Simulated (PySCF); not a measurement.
# Worked example: chemical shift, span and skew from a shielding tensor

Ga(OH)3(NH3) (GaH6NO3), SMILES N.[OH][Ga]([OH])[OH] (of its parts, which are bonded in the computed structure), neutral, multiplicity 1. Atoms are numbered in the order given.

```xyz
11

Ga     0.0000     0.0000     0.1914
O      1.3245     1.2053     0.4537
H      2.0186     0.8567     1.0262
O      0.3815    -1.7497     0.4537
H     -0.2673    -2.1766     1.0262
O     -1.7061     0.5444     0.4537
H     -1.7513     1.3198     1.0262
N      0.0000     0.0000    -1.8862
H     -0.9148     0.2941    -2.2325
H      0.2027    -0.9393    -2.2325
H      0.7121     0.6452    -2.2325
```
Charge 0, spin multiplicity 1.

Coordinates come from a r2SCAN-D4/def2-SVP optimisation. The values are those of a single conformer.

GIAO shieldings from PBE/pcSseg-1 (PySCF), non-relativistic, no solvent. The symmetric part of the tensor of N8 has the principal values 218.7, 218.7, 229.5 ppm. The same nucleus in NH3 has σ = 267.0 ppm at this level (PySCF, at its B3LYP-D3(BJ)/def2-TZVP geometry).

**Question.** Work out the isotropic shielding, the ¹⁵N shift against NH3, the span and the skew.

**Answer.** 
σ(iso) = (σ11 + σ22 + σ33)/3 = 222.3 ppm. δ = σ(ref) − σ(iso) = 267.0 − (222.3) = 44.7 ppm.
Span Ω = σ33 − σ11 = 10.8 ppm. Skew κ = 3(σ(iso) − σ22)/Ω = 1.00, an axial tensor. Tumbling in solution averages the tensor to δ; in a static solid the shielding alone would spread this spin-1/2 line over Ω.
